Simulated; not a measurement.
Results of a calculation; reference values are marked as such.
Rg, configuration [Rn] 5f14 6d10 7s1 (a chosen configuration; the ground configuration is not known).

Code: a radial shooting solver on a logarithmic mesh with Libxc functionals. Model: scalar-relativistic Kohn-Sham, SOGGA, spin-polarised, spherical densities, finite nucleus; open shells are filled with parallel spins first (spin-orbit coupling, left out, can overturn this in heavy ions); Fermi nuclear charge, rms radius 6.05 fm (estimated from 0.836 A^(1/3) + 0.57 fm).

Energy parts (eV):
part                       energy
total                 -1245467.67
kinetic                1634881.71
electron-nucleus      -3307892.98
Hartree                 445503.97
exchange-correlation    -17960.36

Orbitals (lengths in bohr, moments of r in powers of bohr; <r^-3> diverges for s and p1/2; r(max) is where P^2 peaks):
orbital	occ.	eigenvalue (eV)	<r^-3>	r(max)	<r>	<r^4>
1s up	1	-187421.6	-	0.005405	0.009985	6.602e-08
1s down	1	-187421.6	-	0.005405	0.009985	6.602e-08
2s up	1	-37974.97	-	0.03493	0.04191	8.086e-06
2s down	1	-37974.96	-	0.03493	0.04191	8.086e-06
2p up	3	-28728.68	111100	0.03225	0.04206	9.646e-06
2p down	3	-28728.67	111100	0.03225	0.04206	9.646e-06
3s up	1	-10144.31	-	0.1010	0.1093	0.0002876
3s down	1	-10144.30	-	0.1010	0.1093	0.0002876
3p up	3	-7674.150	29120	0.1093	0.1187	0.0004214
3p down	3	-7674.143	29120	0.1093	0.1187	0.0004214
3d up	5	-6142.661	2591	0.09050	0.1095	0.0003394
3d down	5	-6142.655	2591	0.09050	0.1095	0.0003394
4s up	1	-2874.674	-	0.2239	0.2333	0.005381
4s down	1	-2874.665	-	0.2239	0.2333	0.005381
4p up	3	-2075.065	8417	0.2499	0.2612	0.008665
4p down	3	-2075.054	8417	0.2499	0.2612	0.008665
4d up	5	-1492.334	705.4	0.2527	0.2698	0.01055
4d down	5	-1492.323	705.4	0.2527	0.2698	0.01055
4f up	7	-946.9362	165.5	0.2130	0.2564	0.009661
4f down	7	-946.9255	165.5	0.2130	0.2564	0.009661
5s up	1	-732.5435	-	0.4467	0.4613	0.07849
5s down	1	-732.5304	-	0.4467	0.4613	0.07848
5p up	3	-467.1050	2387	0.5109	0.5331	0.1430
5p down	3	-467.0883	2387	0.5109	0.5331	0.1429
5d up	5	-256.0898	175.7	0.5625	0.6027	0.2480
5d down	5	-256.0658	175.7	0.5625	0.6027	0.2480
6s up	1	-125.7948	-	0.8907	0.9508	1.427
6s down	1	-125.7686	-	0.8908	0.9506	1.425
5f up	7	-62.9761	29.28	0.6259	0.7302	0.6574
5f down	7	-62.9473	29.29	0.6258	0.7301	0.6562
6p up	3	-56.0718	457.2	1.085	1.199	3.830
6p down	3	-55.9981	458.5	1.084	1.197	3.794
7s up	1	-8.5607	-	2.158	2.562	89.60
7s down	0	-7.9067	-	2.148	2.571	92.78
6d up	5	-6.4736	16.60	1.449	1.866	33.02
6d down	5	-6.0820	17.01	1.442	1.850	32.17

The highest occupied level is 6d down at -6.082 eV. The configuration is held as typed, so some empty levels lie below it. Summed over all electrons, <r^2> = 78.08 bohr^2, which gives a Langevin (diamagnetic) susceptibility term of -61.8 x 10^-6 cm^3/mol. The density falls to 0.001 e/bohr^3 at r = 4.34 bohr.

The run behind this took 0.51 s of wall time on one thread (processor not recorded).
